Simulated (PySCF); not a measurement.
Positional isomers: pyridine hydroxy+boryl. Gas-phase values, no solvent. One relaxed conformer stands for each flexible species; it need not be the lowest. Strings in code marks are SMILES.

The four lowest singlet excitations (Tamm–Dancoff). Calculation: PySCF with TPSSh-D3(BJ)/def2-TZVP // B3LYP-D3(BJ)/def2-SVP. Excitations are Tamm–Dancoff values on a coarser integration grid. The basis has no diffuse functions, so Rydberg states are missing or too high.

| state | energy (eV) | wavelength (nm) | oscillator strength |
|---|---|---|---|
| S1 | 3.37 | 368 | 0.001 |
| S2 | 4.15 | 299 | 0.143 |
| S3 | 4.88 | 254 | 0.002 |
| S4 | 5.21 | 238 | 0.000 |

Task: Which member gives these states?
A) `Bc1cccnc1O`
B) `Bc1cccc(O)n1`
C) `Bc1ncccc1O`
D) `Bc1cnccc1O`

Result: C, `Bc1ncccc1O`
